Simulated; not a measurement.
The gradient vanishes at this geometry of Se2H2 (point group C2h).

```xyz
4

Se     0.3487     0.0000    -1.1493
Se    -0.3487     0.0000     1.1493
H      1.7726     0.0000    -0.7397
H     -1.7726     0.0000     0.7397
```
Charge 0, spin multiplicity 1.

Q: A frequency calculation with PBE/def2-TZVP, restricted follows. What does it show?

A: First-order saddle, 307i cm⁻¹. Vibrational wavenumbers (cm⁻¹): 307i, 276, 593, 799, 2351, 2360. The lowest imaginary mode moves mainly H4, H3. Stepping along it and relaxing lowers the energy by 5.16 kcal/mol: the network is kept, and the end is a twisted (dihedral 90°) chain H–Se–Se–H, SMILES [SeH][SeH] (that point against this one: Se–Se 2.35 against 2.40 Å; H–Se–Se–H torsions 90° against 180°), and the point group is then C2 (minimum).
